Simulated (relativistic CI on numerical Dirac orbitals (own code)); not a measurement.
Line list: Electric-dipole lines, Pu IV

Computed by Dirac-Coulomb-Breit CI, separate exchange-only KLI orbitals for each configuration, model QED, valence Slater integrals scaled by 0.85, P86 correlation energy added to each configuration (own radial code, finite nucleus).

CI space (outside the closed core [Rn]): 5f5, 5f4 6d, 5f4 7s, 5f4 7p, 5f3 7s2, 5f4 8s, 5f4 8p. Levels of other configurations are missing.

```csv
λ vac (nm),Lower,Upper,A (s⁻¹),log gf,S velocity/length
182.97,5f5 6H°_5/2 [1],5f4 6d 6H_7/2 [198],7.53e+06,-1.52,0.57
183.69,5f5 6H°_5/2 [1],5f4 6d 6H_5/2 [194],5.56e+07,-0.77,0.59
184.00,5f5 6H°_5/2 [1],5f4 6d 6H_7/2 [193],7.88e+06,-1.50,0.67
184.32,5f5 6H°_5/2 [1],5f4 6d 6F_3/2 [191],2.31e+06,-2.33,0.82
187.07,5f5 6H°_5/2 [1],5f4 6d 4D_3/2 [185],5.53e+07,-0.94,0.69
188.07,5f5 6H°_5/2 [1],5f4 6d 4G_7/2 [182],6.63e+06,-1.55,0.58
188.16,5f5 6H°_5/2 [1],5f4 6d 6G_5/2 [181],4.61e+05,-2.83,0.51
190.92,5f5 6H°_5/2 [1],5f4 6d 6D_3/2 [175],1.27e+07,-1.56,0.73
191.45,5f5 6H°_5/2 [1],5f4 6d 6H_7/2 [171],9.08e+05,-2.40,1.01
191.57,5f5 6H°_5/2 [1],5f4 6d 6D_5/2 [170],2.38e+07,-1.10,0.64
192.30,5f5 6H°_5/2 [1],5f4 6d 6G_3/2 [168],2.47e+07,-1.26,0.75
192.63,5f5 6H°_5/2 [1],5f4 6d 6I_7/2 [166],8.65e+06,-1.41,0.54
193.40,5f5 6H°_7/2 [2],5f4 6d 6H_7/2 [198],4.84e+07,-0.66,0.62
194.20,5f5 6H°_7/2 [2],5f4 6d 6H_5/2 [194],9.76e+05,-2.48,0.56
194.55,5f5 6H°_7/2 [2],5f4 6d 6H_7/2 [193],7.46e+07,-0.47,0.67
198.39,5f5 6H°_5/2 [1],5f4 6d 6H_7/2 [155],1.70e+06,-2.10,0.85
199.03,5f5 6H°_7/2 [2],5f4 6d 4H_9/2 [183],2.53e+06,-1.82,1.29
199.11,5f5 6H°_7/2 [2],5f4 6d 4G_7/2 [182],9.56e+06,-1.34,0.66
199.21,5f5 6H°_7/2 [2],5f4 6d 6G_5/2 [181],1.44e+07,-1.29,0.77
199.25,5f5 6H°_5/2 [1],5f4 6d 6H_5/2 [153],2.30e+07,-1.09,0.63
199.55,5f5 6H°_5/2 [1],5f4 6d 6H_5/2 [151],1.19e+08,-0.37,0.69
```

Terms are leading LS components. Brackets give the number of a level in order of energy, since labels repeat. The list gives strong lines, with weight on those to low levels, among the lowest 200 of 2854 levels, so that lines to higher ones, which can be the strongest, are missing, and without lines across small gaps between configurations. Levels whose partners in the same complex of configurations lie outside the list can be far off, and so can their lines. Rates are taken at the computed energies, electric ones in the length gauge. A velocity-to-length ratio far from 1 marks an uncertain rate.

For a near-neutral ion this model can misplace configurations by up to about 10,000 cm⁻¹ (more where the count of f electrons changes) and terms by 10 to 25 % of their spread. Rates follow the energies as ν³ (E1, M1) or ν⁵ (E2), so they and the lifetimes can be off by large factors. The fine structure of a lone outer electron comes out too small, for d and f at times inverted, and misplaced configurations move strength between like terms.

LS names give the leading component of a level, which can be under half, so a name can repeat, a term be missing and a line seem to break the LS rules.

Cost: a run of the calculation behind this took 2.2 s of wall time on one thread (processor not recorded).
